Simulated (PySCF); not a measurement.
## Shifts of the heteroatoms

Molfile (atoms numbered from 1):
```
C3H11NO2Si2
     RDKit          3D

 19 18  0  0  0  0  0  0  0  0999 V2000
   -3.1262    0.0464    0.2654 C   0  0  0  0  0  0  0  0  0  0  0  0
   -1.7536    0.6382    0.4062 C   0  0  0  0  0  0  0  0  0  0  0  0
   -1.5631    1.8024    0.7614 O   0  0  0  0  0  0  0  0  0  0  0  0
   -0.6494   -0.0604    0.1555 N   0  0  0  0  0  0  0  0  0  0  0  0
   -0.5613   -1.4311   -0.2716 C   0  0  0  0  0  0  0  0  0  0  0  0
    0.6708    1.0768    0.4671 Si  0  0  0  0  0  4  0  0  0  0  0  0
    1.9624    0.1388    0.1360 O   0  0  0  0  0  0  0  0  0  0  0  0
    3.5711    0.0168    0.0484 Si  0  0  0  0  0  4  0  0  0  0  0  0
   -3.8595    0.8055    0.5235 H   0  0  0  0  0  0  0  0  0  0  0  0
   -3.2935   -0.2817   -0.7589 H   0  0  0  0  0  0  0  0  0  0  0  0
   -3.2415   -0.8058    0.9327 H   0  0  0  0  0  0  0  0  0  0  0  0
    0.0133   -2.0052    0.4566 H   0  0  0  0  0  0  0  0  0  0  0  0
   -1.5494   -1.8746   -0.3776 H   0  0  0  0  0  0  0  0  0  0  0  0
   -0.0385   -1.4831   -1.2277 H   0  0  0  0  0  0  0  0  0  0  0  0
    0.6768    2.1314   -0.5314 H   0  0  0  0  0  0  0  0  0  0  0  0
    0.7519    1.3818    1.8847 H   0  0  0  0  0  0  0  0  0  0  0  0
    3.7778   -1.3635   -0.3836 H   0  0  0  0  0  0  0  0  0  0  0  0
    4.0653    0.9918   -0.9226 H   0  0  0  0  0  0  0  0  0  0  0  0
    4.1367    0.2848    1.3698 H   0  0  0  0  0  0  0  0  0  0  0  0
  1  2  1  0
  2  3  2  0
  2  4  1  0
  4  5  1  0
  4  6  1  0
  6  7  1  0
  7  8  1  0
  1  9  1  0
  1 10  1  0
  1 11  1  0
  5 12  1  0
  5 13  1  0
  5 14  1  0
  6 15  1  0
  6 16  1  0
  8 17  1  0
  8 18  1  0
  8 19  1  0
M  END
```

- geometry from GFN2-xTB
- σ from GIAO-PBE0/pcSseg-1
- code: PySCF
- in vacuum, rapidly exchanging positions averaged, single conformer, non-relativistic

Question: Predict the $^{29}$Si NMR data.

Answer: 
```json
{"atoms": "Si8", "environment": "silicon bonded to O, 3 H", "σ (ppm)": "394.1", "δ (ppm)": "-44.0"}
{"atoms": "Si6", "environment": "silicon bonded to N, O, 2 H", "σ (ppm)": "406.7", "δ (ppm)": "-54.3"}
```

Shieldings were converted by a linear fit to measured shifts: $^{29}$Si (scatter 8.9 ppm rms, 25.8 ppm with the 6 outliers that the fit left out vs TMS, solution or neat liquid). Occasional misses reach two or three times the rms, and more in compound classes unlike the fitted ones.

On a 600 MHz spectrometer $^{29}$Si resonates near 119.2 MHz, so 1 ppm is 119.2 Hz.

Question: Predict the $^{15}$N NMR data.

Answer: 
```
atoms          environment  σ (ppm)  δ (ppm)
   N4  amide-type nitrogen    134.2   -271.7
```

Shieldings were converted by a linear fit to measured shifts: $^{15}$N (scatter 6.3 ppm rms vs CH3NO2, solution or neat liquid). A few per cent of atoms miss by over 2 rms, more outside the fitted compound classes.

On a 600 MHz spectrometer $^{15}$N resonates near 60.8 MHz, so 1 ppm is 60.8 Hz.

Question: Predict the $^{17}$O NMR data.

Answer: 
```tsv
atoms	environment	σ (ppm)	δ (ppm)
O3	amide-type carbonyl oxygen	-75.1	335.2
O7	oxygen bonded to 2 Si	300.0	-6.6
```

Shieldings were converted by a linear fit to measured shifts: $^{17}$O: δ = 266.70 − 0.911σ (rms 10.7 ppm, 155 shifts, 12.2 ppm with the 3 outliers that the fit left out vs liquid water, solution or neat liquid). Occasional misses reach two or three times the rms, and more in compound classes unlike the fitted ones.

On a 300 MHz spectrometer $^{17}$O resonates near 40.7 MHz, so 1 ppm is 40.7 Hz.

Cost: the PBE0/pcSseg-1 NMR shielding run behind this (19 atoms in its input) took 37 s on one thread of Arm Neoverse V1, with a peak memory of 0.92 GiB. The host was shared, so the time is rough.
